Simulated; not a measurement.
`COB[SiH3]` + HBr → `COBBr` + SiH₄ at 500 K and 1 bar (cleavage of the B–Si bond).

Calculated with an electronic-structure code (gas phase, PBE0-D4/def2-TZVP geometries, no zero-point term in ΔE). CCSD(T)/CBS adds triple-zeta CCSD(T) − MP2 to the extrapolated MP2 energy (def2 sets, frozen cores). This one scheme is used for every species. For Br outer-core shells are correlated without core-valence functions, which leaves a few kJ/mol of doubt a bond. Scalar relativity is left out up to krypton. Each species was taken in one conformer, which may not be the lowest.

```tsv
species	CCSD(T)/CBS energy (Eh)	H − E (kJ/mol)	S (J/(mol·K))
`COB[SiH3]`	-431.31805	254.1	394.9
HBr	-2573.91920	30.5	213.7
`COBBr`	-2713.81497	182.3	359.7
SiH₄	-291.46306	102.4	230.9
```

H − E and S are ideal-gas, rigid-rotor, harmonic terms from PBE0-D4/def2-TZVP, for one conformer and one mirror image of each species. 1 Eh = 2625.50 kJ/mol, R = 8.31446 J/(mol·K).

**Question.** By hand: ΔE, ΔH, ΔS and ΔG.

**Answer.** ΔE = (-2713.81497) + (-291.46306) − (-431.31805) − (-2573.91920) = -0.04078 Eh = -107.1 kJ/mol. Δ(H − E) = 182.3 + 102.4 − 254.1 − 30.5 = 0.1, so ΔH = -107.0 kJ/mol. ΔS = 359.7 + 230.9 − 394.9 − 213.7 = -18.0 J/(mol·K). ΔG = -107.0 − 500 × (-18.0)/1000 = -98.0 kJ/mol.

**Question.** By hand: the equilibrium constant, and the temperature at which ΔG would vanish if ΔH and ΔS stayed fixed.

**Answer.** log₁₀ K = −ΔG/(RT ln 10) = 10.2. ΔG = 0 at ΔH/ΔS = 5944 K, far beyond where these terms or the molecules hold.

ΔH outweighs TΔS. A doubt of 5 kJ/mol in ΔE shifts log₁₀ K by 0.5 here. Other conformers and mirror images would add mixing entropy, several J/(mol·K) or more a flexible species. These are equilibria of isolated gas molecules and say nothing of rates. Largest T1 diagnostic: 0.014 (customary marks: 0.02 for closed shells, 0.045 for open ones).

Wall-clock times of runs on species here (2 to 11 atoms): PBE0-D4/def2-TZVP relaxation (4 runs), 2 to 17 s each; PBE0-D4/def2-TZVP vibrational analysis (4 runs), 3.5 s to 2 min each. They ran on 2 threads of AMD EPYC 7R13 or Intel Xeon Platinum 8488C (where recorded). Some hosts were shared, and the program was a development build.
